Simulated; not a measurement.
Start from `C[SiH2]B(O)O` and change one atom or group to get `OB(O)CF`.

PBE0-D4/def2-TZVP geometries, multiplicity 1. Each molecule was computed in one conformer, which needn't be the lowest.

| property | `C[SiH2]B(O)O` |
| --- | --- |
| HOMO energy (B3LYP/def2-TZVPP) / eV | -7.63 |
| HOMO energy (PBE0/def2-TZVPP) / eV | -7.81 |
| HOMO–LUMO gap (B3LYP/def2-TZVPP) / eV | 7.33 |
| size of the dipole moment (ωB97M-V/def2-TZVPP) / D | 2.14 |
| LUMO energy (PBE0/def2-TZVPP) / eV | -0.10 |
| LUMO energy (ωB97M-V/def2-TZVPP) / eV | 1.66 |

Problem. Give the same properties after the change, and the shifts. (Estimate.)

Solution. The calculation gave: 
```csv
property,`OB(O)CF`,shift
HOMO energy (B3LYP/def2-TZVPP) / eV,-8.60,-0.97
HOMO energy (PBE0/def2-TZVPP) / eV,-8.84,-1.03
HOMO–LUMO gap (B3LYP/def2-TZVPP) / eV,8.33,1.00
size of the dipole moment (ωB97M-V/def2-TZVPP) / D,3.73,1.59
LUMO energy (PBE0/def2-TZVPP) / eV,0.14,0.24
LUMO energy (ωB97M-V/def2-TZVPP) / eV,1.51,-0.15
```

With PBE0 the HOMO falls by 1.03 eV and the LUMO rises by 0.24 eV, so the gap widens by about 1.27 eV. PBE moves the HOMO by -0.61 eV and ωB97M-V by -1.24 eV. Dipoles are sizes alone; their direction can turn.

B3LYP here is the variant with VWN-RPA as its local correlation; programs differ in this.

Positive LUMOs are unbound, so they and the gaps depend on the basis.

Wall times of runs on species here (9 to 12 atoms): PBE0-D4/def2-TZVPP single point (2 runs), 3.3 to 3.4 s each on 2 to 4 threads; B97M-V/def2-TZVPP single point, 12 s on 2 threads; PBE0-D4/def2-TZVP relaxation (2 runs), 29 s to 2.2 min each on 2 to 4 threads; PBE0-D4/def2-TZVP vibrational analysis, 2.3 min on 2 threads. The processor was Arm Neoverse V1. The hosts were shared, and the program was a development build.
